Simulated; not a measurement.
The numbers below are computed, except where a source is named.
Species: Po IV. Configuration: [Hg] 6p1. Code: a radial shooting solver on a logarithmic mesh with Libxc functionals. Model: Dirac Kohn-Sham, AM05, spin-unpolarised, spherical densities, point nucleus; open shells are shared between the two j in proportion to 2j + 1. Some entries of the table are withheld. Estimate them.

orbital      occ.  eigenvalue (eV)  <r^2> (bohr^2)
1s1/2           2        -93076.62       0.0003356
2s1/2           2        -16808.47             (1)
2p1/2           2        -16158.03        0.003519
2p3/2           4        -13703.94        0.004697
3s1/2           2        -4100.608             (2)
3p1/2           2        -3806.619         0.02947
3p3/2           4        -3255.311         0.03576
3d3/2           4        -2775.385         0.02717
3d5/2           6        -2658.910         0.02886
4s1/2           2        -975.2991          0.1547
4p1/2           2              (3)          0.1564
4p3/2           4              (4)          0.1869
4d3/2           4        -501.8864          0.1923
4d5/2           6        -476.3208          0.2026
4f5/2           6        -205.2918          0.2162
5s1/2           2        -200.5505             (5)
4f7/2           8        -199.3086          0.2222
5p1/2           2        -155.3001          0.8298
5p3/2           4        -127.9451           1.008
5d3/2           4         -64.1301           1.497
5d5/2           6         -60.6181           1.597
6s1/2           2         -43.6729           4.132
6p1/2    0.333333         -32.7212           5.409
6p3/2    0.666667         -29.0016           6.527

Answer. 
(1) 2s1/2 <r^2> (bohr^2): 0.005019
(2) 3s1/2 <r^2> (bohr^2): 0.03251
(3) 4p1/2 eigenvalue (eV): -847.0485
(4) 4p3/2 eigenvalue (eV): -710.0436
(5) 5s1/2 <r^2> (bohr^2): 0.7338

The calculation behind this took 0.25 s on one thread (processor not recorded).
